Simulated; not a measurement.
Reactions of CH$_{7}$InO$_{2}$SSi, SMILES `C[O][In]([SH])[O][SiH3]`.

Gas-phase electronic energies from the program, PBE0-D4/def2-TZVP geometries. CCSD(T)/CBS is the MP2 limit (def2-TZVPP, def2-QZVPP) plus CCSD(T) − MP2 in def2-TZVPP, frozen cores. This one scheme is used for every species, atoms too. For atomizations the MP2-based limit and the directly extrapolated one differ by several kJ/mol either way, and by 10 to 25 for some Ge, Se and Sn compounds, so smaller differences from it don't rank the levels. Functionals use def2-TZVPP. B3LYP here is the variant with VWN-RPA as its local correlation; programs differ in this. Open shells (•) are unrestricted, without spin–orbit coupling. Spin–orbit coupling would lower the free atoms: a little for C, O, S, Si; strongly for In. def2 core potentials past Kr. Bonds to In are less sure, by a few kJ/mol each and by 10 to 20 or more in all where they break to atoms, as the def2 sets lack core-valence functions. One conformer a species, not always the lowest.

```json
{"reaction": "`C[O][In]([SH])[O][SiH3]` + `[SiH3][SiH2]S` → `[SiH3][SiH2]S[SiH3]` + `C[O][In]([OH])[SH]`", "B3LYP-D4 (kJ/mol)": "41", "PBE-D4 (kJ/mol)": "23", "ωB97X-V (kJ/mol)": "41", "CCSD(T)/CBS(def2) (kJ/mol)": "41"}
{"reaction": "`C[O][In]([SH])[O][SiH3]` + `NBO` → `C[O][In]([OH])[O][SiH3]` + `NBS`", "B3LYP-D4 (kJ/mol)": "124", "PBE-D4 (kJ/mol)": "114", "ωB97X-V (kJ/mol)": "119", "CCSD(T)/CBS(def2) (kJ/mol)": "119"}
{"reaction": "`C[O][In]([SH])[O][SiH3]` → C• + 7 H• + In• + 2 O• + S• + Si•", "B3LYP-D4 (kJ/mol)": "4281", "PBE-D4 (kJ/mol)": "4347", "ωB97X-V (kJ/mol)": "4343", "CCSD(T)/CBS(def2) (kJ/mol)": "4347"}
{"reaction": "`C[O][In]([SH])[O][SiH3]` + `O[SiH](F)[SiH2]Cl` → `[SiH3][O][In]([SH])[Cl]` + `CO[SiH2][SiH](O)F`", "B3LYP-D4 (kJ/mol)": "-83", "PBE-D4 (kJ/mol)": "-69", "ωB97X-V (kJ/mol)": "-83", "CCSD(T)/CBS(def2) (kJ/mol)": "-79"}
{"reaction": "`C[O][In]([SH])[O][SiH3]` + H₂O → `C[O][In]([OH])[SH]` + `O[SiH3]`", "B3LYP-D4 (kJ/mol)": "19", "PBE-D4 (kJ/mol)": "14", "ωB97X-V (kJ/mol)": "18", "CCSD(T)/CBS(def2) (kJ/mol)": "24"}
{"reaction": "`C[O][In]([SH])[O][SiH3]` + `CN[Si](F)(F)F` → `[F][In]([SH])[O][SiH3]` + `CN[Si](F)(F)OC`", "B3LYP-D4 (kJ/mol)": "-2", "PBE-D4 (kJ/mol)": "0", "ωB97X-V (kJ/mol)": "-3", "CCSD(T)/CBS(def2) (kJ/mol)": "6"}
{"reaction": "`C[O][In]([SH])[O][SiH3]` + H₂O → `C[O][In]([OH])[O][SiH3]` + H₂S", "B3LYP-D4 (kJ/mol)": "70", "PBE-D4 (kJ/mol)": "71", "ωB97X-V (kJ/mol)": "67", "CCSD(T)/CBS(def2) (kJ/mol)": "72"}
{"reaction": "`C[O][In]([SH])[O][SiH3]` + `[BH2][AlH][OH]` → `[BH2][AlH][O][SiH3]` + `C[O][In]([OH])[SH]`", "B3LYP-D4 (kJ/mol)": "-5", "PBE-D4 (kJ/mol)": "-5", "ωB97X-V (kJ/mol)": "-4", "CCSD(T)/CBS(def2) (kJ/mol)": "-2"}
{"reaction": "`C[O][In]([SH])[O][SiH3]` + HCl → `[SiH3][O][In]([SH])[Cl]` + CH₃OH", "B3LYP-D4 (kJ/mol)": "-92", "PBE-D4 (kJ/mol)": "-89", "ωB97X-V (kJ/mol)": "-94", "CCSD(T)/CBS(def2) (kJ/mol)": "-90"}
{"reaction": "`C[O][In]([SH])[O][SiH3]` + CH₃OH → `C[O][In]([SH])[O]C` + `O[SiH3]`", "B3LYP-D4 (kJ/mol)": "25", "PBE-D4 (kJ/mol)": "20", "ωB97X-V (kJ/mol)": "26", "CCSD(T)/CBS(def2) (kJ/mol)": "27"}
```

Largest T1 diagnostic: 0.016, for `C[O][In]([OH])[O][SiH3]`.

Wall-clock times of runs on species here (2 to 14 atoms): PBE-D4/def2-TZVPP single point (21 runs), 0.2 to 12 s each on 2 to 4 threads, plus one NVIDIA H100 GPU for 4 of the runs; B3LYP-D4/def2-TZVPP single point (21 runs), 0.25 to 18 s each on 2 to 4 threads, plus one NVIDIA H100 GPU for 4 of the runs; wB97X-V/def2-TZVPP single point (21 runs), 0.45 to 27 s each on 2 to 4 threads, plus one NVIDIA H100 GPU for 4 of the runs; MP2/def2-QZVPP single point (16 runs), 4.3 to 34 s each on 2 to 4 threads, plus one NVIDIA H100 GPU for 7 of the runs; CCSD(T)/def2-TZVPP single point (21 runs), 0.25 s to 7.3 min each on 2 to 4 threads, plus one NVIDIA H100 GPU for 7 of the runs; PBE0-D4/def2-TZVP vibrational analysis (16 runs), 0.8 s to 4.4 min each on 2 to 4 threads, plus one NVIDIA H100 GPU for 2 of the runs. They ran on various AMD EPYC and Arm Neoverse processors (where recorded). Some hosts and some GPUs were shared, and the program was a development build.
